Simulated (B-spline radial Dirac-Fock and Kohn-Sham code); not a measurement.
## Compton profile of Md²⁴⁺

System: the Md²⁴⁺ ion, configuration [Xe] 4f14 5d9.

Model: the impulse approximation on relativistic Hartree-Fock (Dirac-Fock) wave functions, averaged over the configuration. Program: a radial atomic solver. pz is in atomic units of momentum; subshell profiles are per electron, for a selection of subshells; open shells are spread over both j values by their weights.

```tsv
pz	J total	J 2p3/2	J 3d5/2	J 5p1/2	J 5d5/2
2.2	3.921	0.0137	0.0225	0.101	0.101
3.1	3.423	0.0137	0.0224	0.0718	0.0838
4.4	2.659	0.0137	0.0224	0.0310	0.0440
6.2	1.992	0.0136	0.0223	0.0116	0.0112
8.8	1.435	0.0135	0.0219	0.00978	0.00684
12	0.9106	0.0132	0.0202	0.00331	0.00380
17	0.4892	0.0123	0.0153	0.00117	0.000696
25	0.2248	0.00980	0.00711	0.000579	0.000499
35	0.1027	0.00619	0.00210	9.28e-05	0.000209
49	0.04269	0.00272	0.000361	6.58e-05	3.87e-05
69	0.01675	0.000769	3.79e-05	3.70e-05	4.01e-06
```

**Question.** What is the peak value J(0), and which subshell contributes most to it?

**Answer.** J(0) = 4.396. The 5d5/2 subshell gives the largest part, 13 %.

Mean momentum ⟨p⟩ by subshell (a.u.): 1s1/2 135, 2s1/2 47.9, 2p1/2 61.5, 2p3/2 46.2, 3s1/2 23.2, 3p1/2 27.6, 3p3/2 23.0, 3d3/2 27.6, 3d5/2 26.4, 4s1/2 12.6, 4p1/2 14.2, 4p3/2 12.3, 4d3/2 13.9, 4d5/2 13.4, 4f5/2 14.9, 4f7/2 14.6, 5s1/2 6.81, 5p1/2 7.40, 5p3/2 6.65, 5d3/2 7.13, 5d5/2 6.92.

Values without a named source are computed, but for edge energies of neutral atoms, which are taken from tables.
